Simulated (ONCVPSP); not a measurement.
Building the ONCV potential for Cm (Z = 96) (PBEsol, fully relativistic).

* Element: curium (Cm)
* Generator: ONCVPSP 4.0.1
* Type: optimised norm-conserving Vanderbilt (ONCV)
* Functional: PBEsol
* Relativity: fully relativistic
* Frozen core: [Xe] 4f14 5d10 5f7
* Valence charge: 11
* Reference configuration: 6s2 6p6 6d2 7s1
* Partial waves: 6s+7s: rc 1.75 bohr, ncon 5, nbas 8, qcut 5.6 1/bohr, 3 projectors, debl 3.9 Ha; 6p: rc 1.85 bohr, ncon 4, nbas 7, qcut 5 1/bohr, 3 projectors, debl 3.5 Ha; 6d: rc 3.45 bohr, ncon 4, nbas 7, qcut 4.3 1/bohr, 3 projectors, debl 0.8 Ha
* Local potential: polynomial inside 1.20 bohr (lpopt 2, dvloc0 -1 Ha)
* Core correction: Teter function, fcfact 2, rcfact 1.05

Open shells are filled in proportion to 2j + 1.

All-electron outer shells of the reference configuration (PBEsol, scalar-relativistic, ld1.x):

```
shell  level (eV)  outermost node (bohr)  outermost maximum (bohr)
   6s      -55.33                   0.72                      1.23
   6p      -25.26                   0.82                      1.49
   5f       -6.07                   0.40                      0.91
   7s       -4.30                   1.61                      3.27
   6d       -1.66                   0.98                      2.28
```

Q: Is a potential produced?

A: No. ONCVPSP 4.0.1 stopped with "ERROR pspot: first pseudo wave function has node, program will stop": the optimised pseudo-wave of the first projector has a node, so the radial equation cannot be inverted for a potential. It happened in the s channel.

Run time: the ONCVPSP run behind this lasted 0.43 s of wall time on one thread (processor not recorded). Command: `oncvpspr.x < Cm.dat > Cm.out`.
